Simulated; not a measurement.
Consider the cleavage of the In–Si bond: `N[SiH]([SiH3])[InH2]` + ethanol → `CC[O][InH2]` + `N[SiH2][SiH3]`.

Isolated molecules relaxed with PBE0-D4/def2-TZVP; ΔE leaves out vibrations. CBS: MP2 limit from def2 TZ/QZ plus the TZ coupled-cluster correction, frozen cores. This one scheme is used for every species. DFT in def2-TZVPP. B3LYP here is the variant with VWN-RPA as its local correlation; programs differ in this. HSE06 is defined as in plane-wave codes. Elements past krypton have def2 core potentials. For In outer-core shells are correlated without core-valence functions, which leaves a few kJ/mol of doubt a bond. Each species was taken in one conformer, which may not be the lowest.

```json
{"level": "B3LYP-D4", "ΔE (kJ/mol)": "-10.6", "difference from CCSD(T)/CBS": "3.8"}
{"level": "r2SCANh-D4", "ΔE (kJ/mol)": "-6.7", "difference from CCSD(T)/CBS": "7.7"}
{"level": "HSE06-D4", "ΔE (kJ/mol)": "4.8", "difference from CCSD(T)/CBS": "19.2"}
{"level": "ωB97X-V", "ΔE (kJ/mol)": "-13.3", "difference from CCSD(T)/CBS": "1.1"}
{"level": "PBE0", "ΔE (kJ/mol)": "3.9", "difference from CCSD(T)/CBS": "18.3"}
{"level": "CAM-B3LYP", "ΔE (kJ/mol)": "-16.9", "difference from CCSD(T)/CBS": "-2.5"}
{"level": "RPA@PBE/def2-TZVPP", "ΔE (kJ/mol)": "-15.4", "difference from CCSD(T)/CBS": "-1.0"}
{"level": "MP2/def2-SVP", "ΔE (kJ/mol)": "-21.9", "difference from CCSD(T)/CBS": "-7.5"}
{"level": "MP2/def2-TZVPP", "ΔE (kJ/mol)": "-13.2", "difference from CCSD(T)/CBS": "1.2"}
{"level": "MP2/def2-QZVPP", "ΔE (kJ/mol)": "-15.6", "difference from CCSD(T)/CBS": "-1.2"}
{"level": "CCSD(T)/CBS", "ΔE (kJ/mol)": "-14.4", "difference from CCSD(T)/CBS": "0"}
```

Largest T1 diagnostic among the species: 0.016.

Leaving LDA and LC-ωPBE aside and taking each functional with its dispersion term where it has one, the values, not all of them listed here, spread over 21.0 kJ/mol, from CAM-B3LYP-D4 to HSE06-D4. From PBE to PBE0 (25 % exact exchange), in def2-TZVPP and without D4, ΔE moves by +3.5 kJ/mol.

CCSD(T)/CBS has its own doubt, a few kJ/mol and more with outer-core shells, so smaller differences from it don't rank the levels.

Wall-clock times of runs on species here (9 to 12 atoms): LC-wPBE/def2-TZVPP single point (3 runs), 3.4 to 6.5 s each on 2 to 4 threads; r2SCANh-D4/def2-TZVPP single point (4 runs), 3.4 to 11 s each on 2 to 4 threads; MP2/def2-QZVPP single point (3 runs), 11 to 28 s each on 2 to 4 threads, plus one NVIDIA H100 GPU for one of the runs; PBE0-D4/def2-TZVP vibrational analysis (3 runs), 63 s to 5.3 min each on 2 to 4 threads. The processor was Arm Neoverse V2 (where recorded). Some hosts and some GPUs were shared, so the times are rough. The program was a development build.
